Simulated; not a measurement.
Species: the zirconium ion Zr+. Configuration: [Kr] 4d2 5s1.

Calculated with a radial shooting solver on a logarithmic mesh with Libxc functionals: Dirac Kohn-Sham, AM05, spin-unpolarised, spherical densities, finite nucleus; open shells fill j = l - 1/2 first; Fermi nuclear charge, rms radius 4.2694 fm.

Energy parts (hartree):
| part | energy |
|---|---|
| total | -3594.90914 |
| kinetic | 3714.07608 |
| electron-nucleus | -8670.22047 |
| Hartree | 1471.36034 |
| exchange-correlation | -110.12509 |

Orbitals (lengths in bohr, moments of r in powers of bohr; <r^-3> diverges for s and p1/2; r(90%) holds 90 % of the orbital's charge):
| orbital | occ. | eigenvalue (hartree) | <r^2> | <r^4> | <r^-3> | r(90%) |
|---|---|---|---|---|---|---|
| 1s1/2 | 2 | -654.1106 | 0.001856 | 8.901e-06 | - | 0.0664 |
| 2s1/2 | 2 | -90.84534 | 0.03117 | 0.001678 | - | 0.251 |
| 2p1/2 | 2 | -83.21779 | 0.02363 | 0.001124 | - | 0.227 |
| 2p3/2 | 4 | -80.06923 | 0.02502 | 0.001245 | 2032 | 0.233 |
| 3s1/2 | 2 | -15.07372 | 0.2417 | 0.09109 | - | 0.680 |
| 3p1/2 | 2 | -12.23446 | 0.2419 | 0.09654 | - | 0.691 |
| 3p3/2 | 4 | -11.73247 | 0.2530 | 0.1054 | 327.7 | 0.706 |
| 3d3/2 | 4 | -6.71585 | 0.2457 | 0.1199 | 46.48 | 0.725 |
| 3d5/2 | 6 | -6.62404 | 0.2495 | 0.1234 | 44.51 | 0.731 |
| 4s1/2 | 2 | -2.24216 | 1.670 | 4.261 | - | 1.77 |
| 4p1/2 | 2 | -1.47926 | 2.083 | 6.970 | - | 2.00 |
| 4p3/2 | 4 | -1.41357 | 2.181 | 7.649 | 42.97 | 2.05 |
| 4d3/2 | 2 | -0.36825 | 5.482 | 60.31 | 2.737 | 3.43 |
| 4d5/2 | 0 | -0.36303 | 5.587 | 62.65 | 2.602 | 3.46 |
| 5s1/2 | 1 | -0.36350 | 13.20 | 264.5 | - | 4.99 |
| 5p1/2 | 0 | -0.23151 | 20.24 | 634.8 | - | 6.22 |
| 5p3/2 | 0 | -0.22554 | 21.02 | 683.7 | 3.926 | 6.33 |

The highest occupied level is 5s1/2 at -9.891 eV. The electron density at the nucleus is 7.448e+04 e/bohr^3. Summed over all electrons, <r^2> = 45.07 bohr^2, which gives a Langevin (diamagnetic) susceptibility term of -35.7 x 10^-6 cm^3/mol. The density falls to 0.001 e/bohr^3 at r = 4.47 bohr. For comparison, the ionisation energy in NIST's Atomic Spectra Database is 13.130 eV (measured). In exact Kohn-Sham theory the highest level is minus the ionisation energy, but local and semilocal functionals leave it too shallow, through self-interaction and a potential that decays too fast; potentials with the right tail come closer.

Beside tabulated values, note that spin-unpolarised runs miss the spin-polarisation part of the exchange energy of open shells.

The run behind this needed 0.14 s (wall time) on one thread (processor not recorded).
